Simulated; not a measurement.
Species: As III. Configuration: [Ar] 3d10 4s2 4d1 (not the ground configuration). Calculated with a radial shooting solver on a logarithmic mesh with Libxc functionals: Dirac Kohn-Sham, PBE, spin-unpolarised, spherical densities, finite nucleus; open shells fill j = l - 1/2 first; Fermi nuclear charge, rms radius 4.0968 fm.

Spin-orbit splittings of the eigenvalues, e(l+1/2) - e(l-1/2), with zeta = 2 splitting/(2l+1) and mean radii in bohr:

shell,occ.,splitting (eV),zeta (eV),<r> j=l-1/2,<r> j=l+1/2
2p,6,36.57,24.38,0.1746,0.1783
3p,6,5.026,3.350,0.6096,0.6202
3d,10,0.7330,0.2932,0.6706,0.6751
4p,0,0.4320,0.2880,2.074,2.104
4d,1,0.03210,0.01284,3.268,3.278

The run behind this took 0.15 s on one thread (processor not recorded).
